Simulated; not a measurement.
Values are calculated unless marked as measured or tabulated.
All-electron atom: Th in [Rn] 6d2 7s2. Level of theory: Dirac Kohn-Sham, BLYP, spin-unpolarised, spherical densities, point nucleus; open shells fill j = l - 1/2 first (a radial shooting solver on a logarithmic mesh with Libxc functionals).

Normalised radial functions P(r) = r R(r) (large component), r in bohr:

r           6p1/2
0.002478   0.0226
0.004037   0.0378
0.00663    0.0641
0.01089    0.1049
0.01788    0.1524
0.02936    0.1633
0.04821    0.0509
0.07917   -0.1776
0.129     -0.1693
0.2118     0.2555
0.3478     0.1082
0.5711    -0.4906
0.9378     0.2036
1.54       0.9104
2.529      0.4545
4.12       0.0626
6.765      0.0016
11.11      0.0000
18.24      0.0000

6p1/2: eigenvalue -28.703 eV, 4 radial nodes at r = 0.0543, 0.160, 0.375, 0.858 bohr, <r> = 1.72 bohr, 90 % of the charge inside 2.47 bohr.

Time and hardware: the calculation behind this took 0.28 s of wall time on one thread (processor not recorded).
